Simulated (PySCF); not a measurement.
C6HF5.
Atom-mapped SMILES: `[F:1][c:2]1[cH:3][c:4]([F:5])[c:6]([F:7])[c:8]([F:9])[c:10]1[F:11]` (hydrogens: H12 on C3)

The same species was optimised twice, with GFN2-xTB and with PBE0-D3(BJ)/def2-SVP (PySCF), and the same property calculations (PySCF, gas phase) were run on both structures.

| coordinate | GFN2-xTB | PBE0-D3(BJ)/def2-SVP | change |
| --- | --- | --- | --- |
| C8–F9 (Å) | 1.331 | 1.319 | -0.012 |
| C6–F7 (Å) | 1.333 | 1.321 | -0.012 |
| C10–F11 (Å) | 1.333 | 1.321 | -0.012 |
| F1–C2 (Å) | 1.333 | 1.323 | -0.010 |
| C4–F5 (Å) | 1.333 | 1.323 | -0.010 |
| C3–C4 (Å) | 1.383 | 1.389 | +0.006 |
| C2–C3 (Å) | 1.383 | 1.389 | +0.006 |
| C6–C8 (Å) | 1.393 | 1.395 | +0.002 |
| C8–C10 (Å) | 1.393 | 1.395 | +0.002 |
| C4–C6 (Å) | 1.393 | 1.394 | +0.001 |
| C2–C10 (Å) | 1.393 | 1.394 | +0.001 |
| C3–C4–F5 (°) | 119.4 | 120.4 | +1.0 |
| F1–C2–C3 (°) | 119.4 | 120.3 | +0.9 |
| F5–C4–C6 (°) | 119.6 | 118.6 | -1.0 |
| F1–C2–C10 (°) | 119.6 | 118.7 | -0.9 |
| C6–C8–C10 (°) | 120.2 | 120.5 | +0.3 |
| F9–C8–C10 (°) | 119.9 | 119.6 | -0.3 |
| C4–C6–F7 (°) | 120.7 | 120.9 | +0.2 |
| C2–C10–F11 (°) | 120.7 | 120.9 | +0.2 |

Rotational constants: A = 1468, B = 1032, C = 605.9 MHz (GFN2-xTB) against A = 1486, B = 1032, C = 608.9 MHz (PBE0-D3(BJ)/def2-SVP). Point groups within 0.08 Å: C2v and C2v.

On the GFN2-xTB structure: HOMO (eV) -7.79 [PBE0/pcSseg-1]; LUMO (eV) -1.14 [PBE0/pcSseg-1]; dipole (D) 1.38 [PBE0/pcSseg-1]; GIAO shielding of F1/F5 (mean) (ppm) 316.3 [PBE0/pcSseg-1]; GIAO shielding of C2/C4 (mean) (ppm) 30.6 [PBE0/pcSseg-1]; GIAO shielding of C3 (ppm) 79.4 [PBE0/pcSseg-1]; GIAO shielding of C6/C10 (mean) (ppm) 39.0 [PBE0/pcSseg-1]; GIAO shielding of F7/F11 (mean) (ppm) 345.0 [PBE0/pcSseg-1]; GIAO shielding of C8 (ppm) 33.9 [PBE0/pcSseg-1]; GIAO shielding of F9 (ppm) 334.9 [PBE0/pcSseg-1].

What do these properties become on the PBE0-D3(BJ)/def2-SVP structure?

```csv
property,level,on GFN2-xTB,on PBE0-D3(BJ)/def2-SVP,change
HOMO (eV),PBE0/pcSseg-1,-7.79,-7.69,+0.10
LUMO (eV),PBE0/pcSseg-1,-1.14,-1.07,+0.07
dipole (D),PBE0/pcSseg-1,1.38,1.33,-0.05
"energy, GFN2-xTB geometry as zero (kcal/mol)",PBE0/pcSseg-1,0.0,-0.1,-0.1
GIAO shielding of F1/F5 (mean) (ppm),PBE0/pcSseg-1,316.3,319.3,+3.0
GIAO shielding of C2/C4 (mean) (ppm),PBE0/pcSseg-1,30.6,30.9,+0.3
GIAO shielding of C3 (ppm),PBE0/pcSseg-1,79.4,79.8,+0.4
GIAO shielding of C6/C10 (mean) (ppm),PBE0/pcSseg-1,39.0,39.6,+0.6
GIAO shielding of F7/F11 (mean) (ppm),PBE0/pcSseg-1,345.0,348.1,+3.1
GIAO shielding of C8 (ppm),PBE0/pcSseg-1,33.9,34.3,+0.4
GIAO shielding of F9 (ppm),PBE0/pcSseg-1,334.9,337.6,+2.7
```

The heavy atoms differ by 0.012 Å rms after alignment. Among bonds between heavy atoms C6–F7, C8–F9 and C10–F11 change most and about equally (-0.012 Å). Changes are differences of the printed values. Neither structure is proved a minimum here.

Wall time of the runs with 12 atoms in the input: PBE0/pcSseg-1 NMR shielding (2 runs), 15 to 45 s each on 1 to 2 threads; PBE0-D3(BJ)/def2-SVP geometry optimisation, 53 s on 2 threads. They ran on AMD EPYC 7R13 (where recorded). The times give a sense of scale, and aren't a controlled comparison. Some hosts were shared, so the times are rough.
